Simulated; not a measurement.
C$_{2}$H$_{7}$NSe (`CC(N)[SeH]`). Total charge 0; spin multiplicity 1. The structure was optimised at the PBE0-D4/def2-TZVP level. It is one conformer, not always the lowest.

```xyz
11

C     0.990    0.252    0.364
C    -0.282   -0.430   -0.098
N    -1.494   -0.026    0.571
Se   -0.639   -0.094   -2.016
H     0.929    1.331    0.204
H     1.134    0.068    1.434
H     1.869   -0.124   -0.164
H    -0.190   -1.512    0.009
H    -1.568    0.984    0.606
H    -1.519   -0.382    1.519
H     0.771   -0.065   -2.428
```

Q: What is the dipole moment at B3LYP/def2-TZVPP? (Estimate.)

A: The calculation gave: 2.65 D, with components (1.48, 0.24, 2.18) D in this frame, pointing from negative to positive charge.

Q: And with PBE, r2SCAN, ωB97M-V? (Best estimate.)

A: the program gave: PBE 2.61 D, r2SCAN 2.75 D, ωB97M-V 2.67 D.

Q: Give the Mulliken charges with B3LYP, r2SCAN, PBE in def2-TZVPP. (Estimate.)

A: Computed: 
```csv
atom,B3LYP,r2SCAN,PBE
C1,-0.24,-0.14,-0.24
C2,0.03,0.11,0.02
N3,-0.32,-0.35,-0.32
Se4,-0.09,-0.12,-0.11
H5,0.08,0.05,0.09
H6,0.07,0.03,0.07
H7,0.08,0.04,0.07
H8,0.11,0.07,0.11
H9,0.13,0.14,0.14
H10,0.12,0.13,0.13
H11,0.02,0.03,0.03
```

B3LYP here is the variant with VWN-RPA as its local correlation; programs differ in this.

Wall-clock times of runs on this molecule (11 atoms): PBE0-D4/def2-TZVPP single point, 2.3 s; B97M-V/def2-TZVPP single point, 7.5 s; wB97M-V/def2-TZVPP single point, 9 s; PBE0-D4/def2-TZVP relaxation, 22 s; PBE0-D4/def2-TZVP vibrational analysis, 1.9 min. They ran on 4 threads of Arm Neoverse V2. The hosts were shared with other jobs. The program was a development build.
